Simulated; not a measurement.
All-electron atom: Ds in [Rn] 5f14 6d9 7s1 (a chosen configuration; the ground configuration is not known).

Calculated with a radial shooting solver on a logarithmic mesh with Libxc functionals: Dirac Kohn-Sham, BLYP, spin-unpolarised, spherical densities, point nucleus; open shells are shared between the two j in proportion to 2j + 1.

Energy parts (Ry):
| part | energy |
|---|---|
| total | -90392.9308 |
| kinetic | 129178.9455 |
| electron-nucleus | -250607.3264 |
| Hartree | 32399.4451 |
| exchange-correlation | -1363.9950 |

Orbitals (lengths in bohr, moments of r in powers of bohr; r(max) is where P^2 peaks):
orbital	occ.	eigenvalue (Ry)	r(max)	<r>
1s1/2	2	-13487.14	0.005464	0.01008
2s1/2	2	-2716.106	0.03564	0.04144
2p1/2	2	-2628.829	0.02362	0.03247
2p3/2	4	-1905.941	0.03534	0.04556
3s1/2	2	-722.8705	0.1025	0.1098
3p1/2	2	-684.2806	0.09373	0.1020
3p3/2	4	-510.1390	0.1165	0.1253
3d3/2	4	-455.6327	0.08817	0.1069
3d5/2	6	-425.3741	0.09376	0.1133
4s1/2	2	-203.7335	0.2273	0.2359
4p1/2	2	-185.7131	0.2223	0.2322
4p3/2	4	-136.4821	0.2641	0.2751
4d3/2	4	-110.1379	0.2501	0.2667
4d5/2	6	-102.0838	0.2609	0.2782
4f5/2	6	-67.46315	0.2139	0.2577
4f7/2	8	-65.11270	0.2185	0.2631
5s1/2	2	-51.43300	0.4544	0.4689
5p1/2	2	-43.63153	0.4604	0.4786
5p3/2	4	-29.76012	0.5398	0.5641
5d3/2	4	-18.88097	0.5598	0.5998
5d5/2	6	-16.91017	0.5825	0.6259
6s1/2	2	-8.69319	0.9106	0.9740
6p1/2	2	-6.02022	0.9634	1.051
5f5/2	6	-4.23221	0.6350	0.7453
5f7/2	8	-3.83885	0.6481	0.7641
6p3/2	4	-3.31856	1.165	1.299
7s1/2	1	-0.59448	2.218	2.651
6d3/2	3.6	-0.52593	1.444	1.843
6d5/2	5.4	-0.34957	1.544	2.042

The highest occupied level is 6d5/2 at -4.756 eV. Summed over all electrons, <r^2> = 80.63 bohr^2, which gives a Langevin (diamagnetic) susceptibility term of -63.9 x 10^-6 cm^3/mol. The density falls to 0.001 e/bohr^3 at r = 4.48 bohr.

Timing: the run behind this took 0.22 s of wall time on one thread (processor not recorded).
